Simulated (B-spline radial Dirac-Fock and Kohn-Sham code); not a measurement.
Model: multi-electron Dirac-Fock with separately optimised hole states, Breit and Lamb-shift corrections added in first order. Program: a radial finite-basis atomic code. Electron correlation is not included.

**Question.** An atom or ion in its tabulated ground configuration has these computed binding energies (the last is its least bound level). Which is it?

| level | binding energy (eV) |
| --- | --- |
| L1 | 18825.1 |
| L2 | 18085.7 |
| N2 | 1189.9 |
| N3 | 1021.6 |
| N7 | 431.5 |
| O3 | 314.5 |
| O4,5 | 225.4 |

**Answer.** Fr¹¹⁺: Z = 87 with 76 electrons, [Xe] 4f14 5d8.

**Question.** An atom or ion in its tabulated ground configuration has these computed binding energies (the last is its least bound level). Which is it?

| level | binding energy (eV) |
| --- | --- |
| 1s | 21941.1 |
| 2s | 5097.5 |
| 2p | 4943.5 |

**Answer.** Nb³⁶⁺: Z = 41 with 5 electrons, [He] 2s2 2p1. The hydrogen-like estimate √(E/Ry) = 40.2 for the K level lies 0.8 below Z (screening lowers it, relativity raises it); the outermost level, at 4943.5 eV, fixes the charge.

**Question.** An atom or ion in its tabulated ground configuration has these computed binding energies (the last is its least bound level). Which is it?

```
level  binding energy (eV)
   L3               5298.9
   M1               1346.4
   M4                847.2
   N1                313.3
   N5                139.2
   O1                77.30
 O2,3                59.08
```

**Answer.** Ba⁴⁺: Z = 56 with 52 electrons, [Kr] 4d10 5s2 5p4.

**Question.** An atom or ion in its tabulated ground configuration has these computed binding energies (the last is its least bound level). Which is it?

| level | binding energy (eV) |
| --- | --- |
| K | 142124.7 |
| M1 | 7420.8 |
| M3 | 5620.9 |
| N3 | 1588.0 |
| N4 | 1275.3 |
| O3 | 474.7 |
| P2,3 | 189.7 |

**Answer.** Fm¹¹⁺: Z = 100 with 89 electrons, [Xe] 4f14 5d10 5f7 6s2 6p2. The hydrogen-like estimate √(E/Ry) = 102.2 for the K level lies 2.2 above Z (screening lowers it, relativity raises it); the outermost level, at 189.7 eV, fixes the charge.
